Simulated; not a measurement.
An input meant for Ho(fmdH)3 (C₃H₉HoN₆) (charge 0, quintet; atoms displaced at random, 0.15 Å in each coordinate).

```yaml
crystal:
  periodic: [false, false, false]
  atoms:
    - {symbol: D, position_ang: [-0.042423, -0.104917, 0.053593]}
    - {symbol: N, position_ang: [0.657614, -0.130541, 2.164273]}
    - {symbol: C, position_ang: [1.899231, -0.005723, 2.152822]}
    - {symbol: N, position_ang: [1.964699, 0.241438, 0.879017]}
    - {symbol: H, position_ang: [0.559930, -0.472255, 3.271189]}
    - {symbol: H, position_ang: [2.818906, 0.098806, 2.582271]}
    - {symbol: H, position_ang: [3.124123, 0.525637, 0.746068]}
    - {symbol: N, position_ang: [-2.075323, 0.647359, 0.380905]}
    - {symbol: C, position_ang: [-2.022420, 1.905053, 0.002271]}
    - {symbol: N, position_ang: [-0.893988, 2.221292, -0.323579]}
    - {symbol: H, position_ang: [-3.228954, 0.281368, 0.690968]}
    - {symbol: H, position_ang: [-2.546134, 2.644818, -0.188862]}
    - {symbol: H, position_ang: [-0.425276, 3.125886, -0.741006]}
    - {symbol: N, position_ang: [-0.100403, -2.056807, -0.616621]}
    - {symbol: C, position_ang: [-0.042366, -1.657325, -1.934070]}
    - {symbol: N, position_ang: [0.112327, -0.547617, -2.322373]}
    - {symbol: H, position_ang: [-0.449277, -3.384444, -0.740266]}
    - {symbol: H, position_ang: [0.037501, -2.777206, -2.617692]}
    - {symbol: H, position_ang: [0.517126, -0.313011, -3.088108]}
basis:
  gaussian: {orbitals: def2-SVP, final_grid: {core_spheres: 5, valence_spheres: 4, degree: 11}, nuclear_model: gaussian}
magnetization: {spin_polarized: true, initial_magnetization: 4}
hamiltonian: {xc: {name: HF}}
scf: {omitted_lower_state_checks: [starts]}
output: {forces: true}
```

```sh
$ dft run in.yaml --threads 4 --pin off --events-out ev --progress --plain --max-ram 6963MiB
```

**Question.** Predict how the program answers.

**Answer.** The input was rejected before any iteration. An element symbol is wrong.
```
Error: YAML parse error: error: line 4 column 16: `D` is not an element symbol (H … Og, case-exact)
 --> <input>:4:16
2 |   periodic: [false, false, false]
3 |   atoms:
4 |     - {symbol: D, position_ang: [-0.042423, -0.104917, 0.053593]}
5 |     - {symbol: N, position_ang: [0.657614, -0.130541, 2.164273]}
6 |     - {symbol: C, position_ang: [1.899231, -0.005723, 2.152822]}
```

The run behind this (19 atoms in its input) lasted 0.05 s of wall time on 4 threads of Arm Neoverse V2. The host was shared, and the program was a development build.
